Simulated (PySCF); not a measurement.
## Two-component Hartree-Fock for Sg⁷¹⁺ (seaborgium, charge +71)

Start: [Ar] 3d10 4s2 4p5; 4p1/2 filled at m_j = +1/2; 4p3/2 filled at m_j = -3/2, -1/2, +1/2, +3/2. Calculated with PySCF 2.14 in an even-tempered Gaussian basis (15 s from 15 bohr⁻², ratio 2.8; 14 p from 19 bohr⁻², ratio 2.8; 9 d from 34 bohr⁻², ratio 2.8; 4 f from 81 bohr⁻², ratio 3): generalised Hartree-Fock with the X2C-1e Hamiltonian and a Gaussian nucleus; one run each with spin-orbit coupling (SO) screened by Boettger's factors, then bare. This is a chosen level, not necessarily the ground level.

```json
{"spinor shell": "1s1/2", "electrons": "2", "ε, screened SO (eV)": "-170543.4", "ε, bare SO (eV)": "-170533.4", "weight of nominal j (bare SO)": "1.000", "rms radius, bare SO (bohr)": "0.0120"}
{"spinor shell": "2s1/2", "electrons": "2", "ε, screened SO (eV)": "-37758.3", "ε, bare SO (eV)": "-37755.1", "weight of nominal j (bare SO)": "1.000", "rms radius, bare SO (bohr)": "0.0491"}
{"spinor shell": "2p1/2", "electrons": "2", "ε, screened SO (eV)": "-36745.1", "ε, bare SO (eV)": "-36922.7", "weight of nominal j (bare SO)": "1.000", "rms radius, bare SO (bohr)": "0.0402"}
{"spinor shell": "2p3/2", "electrons": "4", "ε, screened SO (eV)": "-28778.5", "ε, bare SO (eV)": "-28745.0", "weight of nominal j (bare SO)": "1.000", "rms radius, bare SO (bohr)": "0.0520"}
{"spinor shell": "3s1/2", "electrons": "2", "ε, screened SO (eV)": "-13315.8", "ε, bare SO (eV)": "-13314.8", "weight of nominal j (bare SO)": "1.000", "rms radius, bare SO (bohr)": "0.125"}
{"spinor shell": "3p1/2", "electrons": "2", "ε, screened SO (eV)": "-12864.9", "ε, bare SO (eV)": "-12907.5", "weight of nominal j (bare SO)": "1.000", "rms radius, bare SO (bohr)": "0.117"}
{"spinor shell": "3p3/2", "electrons": "4", "ε, screened SO (eV)": "-10874.5", "ε, bare SO (eV)": "-10865.9", "weight of nominal j (bare SO)": "1.000", "rms radius, bare SO (bohr)": "0.139"}
{"spinor shell": "3d3/2", "electrons": "4", "ε, screened SO (eV)": "-10225.4", "ε, bare SO (eV)": "-10250.2", "weight of nominal j (bare SO)": "1.000", "rms radius, bare SO (bohr)": "0.118"}
{"spinor shell": "3d5/2", "electrons": "6", "ε, screened SO (eV)": "-9856.6", "ε, bare SO (eV)": "-9842.0", "weight of nominal j (bare SO)": "1.000", "rms radius, bare SO (bohr)": "0.124"}
{"spinor shell": "4s1/2", "electrons": "2", "ε, screened SO (eV)": "-6354.5", "ε, bare SO (eV)": "-6354.2", "weight of nominal j (bare SO)": "1.000", "rms radius, bare SO (bohr)": "0.262"}
{"spinor shell": "4p1/2", "electrons": "1", "ε, screened SO (eV)": "-6170.4", "ε, bare SO (eV)": "-6184.7", "weight of nominal j (bare SO)": "1.000", "rms radius, bare SO (bohr)": "0.252"}
{"spinor shell": "4p3/2", "electrons": "4", "ε, screened SO (eV)": "-5489.1", "ε, bare SO (eV)": "-5486.1", "weight of nominal j (bare SO)": "1.000", "rms radius, bare SO (bohr)": "0.279"}
```

```tsv
quantity	screened SO	bare SO
E (hartree)	-36023.25384	-36034.67523
M_J	1/2	1/2
⟨J²⟩	0.750	0.750
⟨L²⟩	2.351	2.370
⟨S²⟩	1.100	1.119
```

Each row is a mean over spinors that exchange with the open shell spreads, by up to 13.491 eV (3p1/2).

Breit and QED terms are absent; they matter most for the inner s and p1/2 levels.

Densities and radii are taken from the X2C orbitals without a picture-change correction, which distorts them close to the nucleus.
